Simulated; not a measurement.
Reactions of `[SiH3][SiH]1CCS1`.

Program: an electronic-structure code. Geometries: PBE0-D4/def2-TZVP. ΔE: electronic, gas phase. CCSD(T)/CBS adds triple-zeta CCSD(T) − MP2 to the extrapolated MP2 energy (def2 sets, frozen cores). This one scheme is used for every species. DFT in def2-TZVPP. B3LYP here is the variant with VWN-RPA as its local correlation; programs differ in this. Elements past krypton have def2 core potentials. For Cd, Ge outer-core shells are correlated without core-valence functions, which leaves a few kJ/mol of doubt a bond. Scalar relativity is left out up to krypton. One conformer a species, not always the lowest.

| reaction | r2SCAN-D4 (eV) | HF/CBS(def2) (eV) | B3LYP-D4 (eV) | CCSD/CBS(def2) (eV) |
| --- | --- | --- | --- | --- |
| `[SiH3][SiH]1CCS1` + `N=C[O][AlH2]` → `[AlH2][O]/C=N\[SiH3]` + `C1CS[SiH2]1` | -0.39 | -0.64 | -0.43 | -0.45 |
| `[SiH3][SiH]1CCS1` + `CCO` → `CCO[SiH3]` + `C1CS[SiH2]1` | -0.82 | -1.18 | -0.87 | -0.92 |
| `[SiH3][SiH]1CCS1` + `NC(O)(O)F` → `NC(O)(F)O[SiH3]` + `C1CS[SiH2]1` | -0.74 | -1.08 | -0.79 | -0.84 |
| `[SiH3][SiH]1CCS1` + `N[SiH2]F` → `C1CS[SiH2]1` + `F[SiH2]N[SiH3]` | -0.43 | -0.72 | -0.47 | -0.54 |
| `[SiH3][SiH]1CCS1` + `CO[SiH](O)O` → `CO[SiH](O)O[SiH3]` + `C1CS[SiH2]1` | -0.96 | -1.40 | -1.04 | -1.09 |
| `[SiH3][SiH]1CCS1` + `[OH][GeH2][F]` → `[F][GeH2][O][SiH3]` + `C1CS[SiH2]1` | -0.91 | -1.35 | -0.97 | -1.04 |
| `[SiH3][SiH]1CCS1` + `[OH][Cd][OH]` → `[OH][Cd][O][SiH3]` + `C1CS[SiH2]1` | -1.00 | -1.48 | -1.04 | -1.11 |

Task: Give the CCSD(T)/CBS values in the same order. (Estimate.)

Result: Computed: -0.42, -0.88, -0.81, -0.51, -1.04, -0.99, -1.06 eV.

Largest T1 diagnostic: 0.017, for `[OH][Cd][OH]`.

Wall-clock times of runs on species here (5 to 14 atoms): PBE0-D4/def2-TZVPP single point (16 runs), 0.5 to 5.5 s each on 2 to 4 threads, plus one NVIDIA H100 GPU for one of the runs; CCSD(T)/def2-TZVPP single point (16 runs), 2 s to 8.2 min each on 2 to 4 threads, plus one NVIDIA H100 GPU for 3 of the runs. They ran on various AMD EPYC and Arm Neoverse processors (where recorded). Some hosts and some GPUs were shared with other jobs. The program was a development build.
